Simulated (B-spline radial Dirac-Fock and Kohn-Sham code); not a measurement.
# L1 emission of Sg⁷⁺

System: Sg⁷⁺ in the configuration [Rn] 5f13 (tabulated as the ground configuration, which this calculation does not bear out).

The run's input, task.json:

```json
{"items": [{
  "Z": 106,
  "q": 7,
  "cfg": [[1, 0, 2], [2, 0, 2], [2, 1, 6], [3, 0, 2], [3, 1, 6], [3, 2, 10], [4, 0, 2], [4, 1, 6], [4, 2, 10], [4, 3, 14], [5, 0, 2], [5, 1, 6], [5, 2, 10], [5, 3, 13], [6, 0, 2], [6, 1, 6]],
  "A": 269,
  "rrms": 5.9666,
  "do": ["binding", "quiet", "decay"],
  "holes": ["K", "L1", "L2", "L3", "M1", "M2", "M3", "M4", "M5", "N1", "N2", "N3", "N4", "N5", "N6", "N7"]
}]}
```

Command: `python xray_run.py task.json out`

Level of theory: a relativistic independent-particle model: LDA orbitals of the hole state, radiative multipoles to third order, Auger rates from the Coulomb interaction with a continuum orbital, Dirac-Fock energies; a B-spline atomic structure program.

```tsv
line	multipole	energy (eV)	width (meV)	share (%)
L1-L3	E1	8901.4	653	12.5
L1-M2	E1	24566.8	1950	37.2
L1-M3	E1	26458.8	1040	19.8
L1-M4	E2	27183.0	121	2.31
L1-M5	E2	27524.6	178	3.40
L1-N2	E1	30599.4	545	10.4
L1-N3	E1	31130.3	369	7.05
L1-N4	E2	31479.9	23.2	0.443
L1-N5	E2	31570.5	37.5	0.716
L1-N6	E3	–	0.643	0.0123
L1-N7	E3	–	0.765	0.0146
L1-O2	E1	32316.3	152	2.90
L1-O3	E1	32458.9	107	2.04
L1-O4	E2	32603.7	5.13	0.0978
L1-O5	E2	32624.9	8.40	0.160
L1-P2	E1	32767.7	32.0	0.611
L1-P3	E1	32797.7	21.7	0.414
```

The listed lines hold 100.0 % of the radiative rate. A dash stands for an energy that rests on an unreliable hole state. The radiative width is 5.24 eV in the length form and 5.29 eV in the velocity form; the two differ because the transition energies are not eigenvalue differences of the potential that gave the orbitals.
